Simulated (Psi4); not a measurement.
HCl$_{2}$Si, doublet, geometry from GFN2-xTB. Base run: R2SCAN/aug-cc-pVTZ run with Psi4 1.11.

Input for Psi4:
```
memory 2 GB

molecule {
0 2
  Cl   -1.65128839   -0.35943612   -0.15557917
  Si   -0.00792459    0.68031058    0.39809754
  Cl    1.65928928   -0.31834917   -0.15989197
  H    -0.02507086    1.99800184   -0.21035615
}

set basis aug-cc-pvtz
set reference uks

energy('r2scan')
print_variables()
```

The base run was repeated with changes; each row names its change, and settings that it needs were set with it.

```json
[
 {"change": "base", "ΔE vs base (mEh)": "0.000", "basis functions": "173", "orbitals kept": "173", "dipole (D)": "0.91", "SCF cycles": "8"},
 {"change": "s_orthogonalization = partialcholesky", "ΔE vs base (mEh)": "0.000", "basis functions": "173", "orbitals kept": "173", "dipole (D)": "0.91", "SCF cycles": "8"},
 {"change": "s_tolerance = 1e-4 (with s_orthogonalization canonical)", "ΔE vs base (mEh)": "0.000", "basis functions": "173", "orbitals kept": "173", "dipole (D)": "0.91", "SCF cycles": "8"},
 {"change": "s_tolerance = 1e-2 (with s_orthogonalization canonical)", "ΔE vs base (mEh)": "75.087", "basis functions": "173", "orbitals kept": "157", "dipole (D)": "0.88", "SCF cycles": "8"},
 {"change": "s_orthogonalization = symmetric", "ΔE vs base (mEh)": "0.000", "basis functions": "173", "orbitals kept": "173", "dipole (D)": "0.91", "SCF cycles": "8"},
 {"change": "s_tolerance = 1e-5 (with s_orthogonalization canonical)", "ΔE vs base (mEh)": "0.000", "basis functions": "173", "orbitals kept": "173", "dipole (D)": "0.91", "SCF cycles": "8"},
 {"change": "puream = off", "ΔE vs base (mEh)": "-2.315", "basis functions": "202", "orbitals kept": "202", "dipole (D)": "0.90", "SCF cycles": "8"},
 {"change": "s_tolerance = 1e-6 (with s_orthogonalization canonical)", "ΔE vs base (mEh)": "0.000", "basis functions": "173", "orbitals kept": "173", "dipole (D)": "0.91", "SCF cycles": "8"},
 {"change": "s_tolerance = 1e-3 (with s_orthogonalization canonical)", "ΔE vs base (mEh)": "0.488", "basis functions": "173", "orbitals kept": "170", "dipole (D)": "0.91", "SCF cycles": "8"}
]
```

Open shells are given as the SCF converged; they aren't shown to be the lowest states, and a large step between rows can be another state.
